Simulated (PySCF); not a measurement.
**Electric field gradients of SMILES C[O][Sn]([Cl])([O]C)[O]C, C₃H₉ClO₃Sn**

Bonds: Sn1-Cl2, Sn1-O3, Sn1-O8, Sn1-O13, O3-C4, O8-C9, O13-C14. C4 carries H5, H6, H7; C9 carries H10, H11, H12; C14 carries H15, H16, H17.

Calculated values (PySCF 2.14 with density-fitted X2C routines): field gradients with picture change, PBE0/pcSseg-1 (x2c-TZVPall-2c with s functions decontracted on Sn), two-component X2C with spin–orbit coupling (screened-nuclear two-electron part), isolated molecule, Gaussian nuclear model, structure from PBE0-D3(BJ)/def2-SVP.

Quadrupole moments (barn): 35Cl -0.08165, 17O -0.02558.

Problem. Give Vzz, the asymmetry η and eQq/h.

Solution. 
| nucleus | atoms | Vzz (au) | η | eQq/h (MHz) |
| --- | --- | --- | --- | --- |
| 35Cl | Cl2 | 2.319 | 0.00 | -44.5 |
| 17O | O3/O8/O13 | 1.717 | 0.80 | -10.32 |

Problem. Where would the pure NQR of 35Cl at Cl2 lie?

Solution. I = 3/2: ν = ½|eQq/h|(1 + η²/3)^½ = 22 MHz, an estimate for the free molecule; solids mostly lie some per cent lower.

Problem. What do the heavy atoms' gradients become without picture change?

Solution. 
```
atoms  with picture change  without
  Sn1                1.358    1.510
```

Vzz in au. Without picture change the untransformed operator acts on decoupled orbitals, whose amplitude near the nucleus is too large.

The PySCF run behind this (17 atoms in its input) took 6.3 min of wall time on one thread of Arm Neoverse V1, with a peak memory of 1.8 GiB. The host was shared, so the time is rough.
